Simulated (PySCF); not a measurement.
C₃H₅NO₂, SMILES N1=COCOC1. Atoms are numbered in the order given.

```xyz
11

C      1.3212    -0.1036     0.2166
N      0.8986     1.0778     0.0573
C     -0.4974     1.2567    -0.2438
O     -1.1624     0.0539    -0.6014
C     -0.8200    -0.9642     0.2691
O      0.5765    -1.2321     0.2242
H      2.3857    -0.3211     0.3753
H     -0.5984     1.9263    -1.1104
H     -0.9972     1.7324     0.6234
H     -1.3339    -1.8832    -0.0396
H     -1.0821    -0.7068     1.3163
```

Geometry optimised at ωB97X-D3(BJ)/def2-SVP. The values are those of a single conformer.

Level of theory: M06-2X/def2-TZVP (PySCF).

ESP charges are fitted to the potential on shells at 1.4 to 2.0 van der Waals radii. Atomic charges (e):

```
atom  Mulliken  ESP fit  meta-Löwdin  Löwdin    IAO
----  --------  -------  -----------  ------  -----
C1        0.08     0.67         0.22       …   0.22
N2       -0.24    -0.76        -0.34    0.06  -0.37
C3       -0.02     0.49         0.09   -0.36   0.05
O4       -0.31    -0.47        -0.41       …  -0.42
C5        0.04     0.30         0.20   -0.37   0.15
O6       -0.27    -0.46        -0.37    0.21  -0.38
H7        0.15     0.02         0.13       …   0.16
H8        0.14     0.06         0.14    0.13   0.17
H9        0.14     0.01         0.11    0.12   0.13
H10       0.14     0.11         0.14       …   0.17
H11       0.13     0.04         0.09       …   0.12
```

Complete the blanks. (An estimate is asked for; the answer gives what the named calculation found.)


- C1, Löwdin: -0.34
- O4, Löwdin: 0.16
- H7, Löwdin: 0.14
- H10, Löwdin: 0.13
- H11, Löwdin: 0.12

Give the Mayer and Wiberg (Löwdin basis) orders of the bonds. (Estimate from the structure and the level; the computed values follow.)


| bond | Mayer | Wiberg |
|---|---|---|
| C1–N2 | 1.95 | 2.29 |
| N2–C3 | 1.00 | 1.39 |
| C3–O4 | 0.94 | 1.44 |
| O4–C5 | 1.03 | 1.58 |
| C1–O6 | 1.10 | 1.66 |
| C5–O6 | 0.93 | 1.41 |
| C1–H7 | 0.95 | 0.87 |
| C3–H8 | 0.96 | 0.88 |
| C3–H9 | 0.98 | 0.88 |
| C5–H10 | 0.96 | 0.90 |
| C5–H11 | 0.98 | 0.89 |
